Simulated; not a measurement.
Reactions of CH₅NO₂, SMILES `NC(O)O`.

Program: an electronic-structure code. Geometries: PBE0-D4/def2-TZVP. ΔE: electronic, gas phase. CBS: MP2 limit from def2 TZ/QZ plus the TZ coupled-cluster correction, frozen cores. This one scheme is used for every species, atoms too. Functionals use def2-TZVPP. No spin–orbit coupling; open shells (•) take unrestricted orbitals. Spin–orbit coupling would lower the free atoms: a little for C, O. Bonds to Se are less sure, by a few kJ/mol each and by 10 to 20 or more in all where they break to atoms, as the def2 sets lack core-valence functions. Scalar relativity is left out up to krypton. Each species was taken in one conformer, which may not be the lowest.

| reaction | r2SCAN-D4 (kcal/mol) | ωB97X-V (kcal/mol) | PBE0-D4 (kcal/mol) | CCSD/CBS(def2) (kcal/mol) | CCSD(T)/CBS(def2) (kcal/mol) |
| --- | --- | --- | --- | --- | --- |
| `NC(O)O` + `C[SeH]` → `C[Se]C(O)O` + NH₃ | 1.8 | 3.0 | 2.2 | 2.3 | 1.3 |
| `NC(O)O` + CH₃OH → `COC(N)O` + H₂O | -2.5 | -2.3 | -2.2 | -2.9 | -3.2 |
| `NC(O)O` + HCl → `OC(O)Cl` + NH₃ | 3.5 | 4.7 | 4.1 | 5.1 | 4.5 |
| `NC(O)O` + NH₃ → `NC(N)O` + H₂O | 3.6 | 3.4 | 2.8 | 2.0 | 1.9 |
| `NC(O)O` → C• + 5 H• + N• + 2 O• | 795.9 | 799.5 | 796.7 | 785.3 | 799.6 |

Largest T1 diagnostic: 0.011, for `OC(O)Cl`.

Wall times of runs on species here (2 to 12 atoms): PBE0-D4/def2-TZVPP single point (10 runs), 0.2 to 3.8 s each; PBE0-D4/def2-TZVP vibrational analysis (9 runs), 0.8 to 80 s each. They ran on 2 to 4 threads of various AMD EPYC, Arm Neoverse and Intel Xeon processors (where recorded). Some hosts were shared with other jobs. The program was a development build.
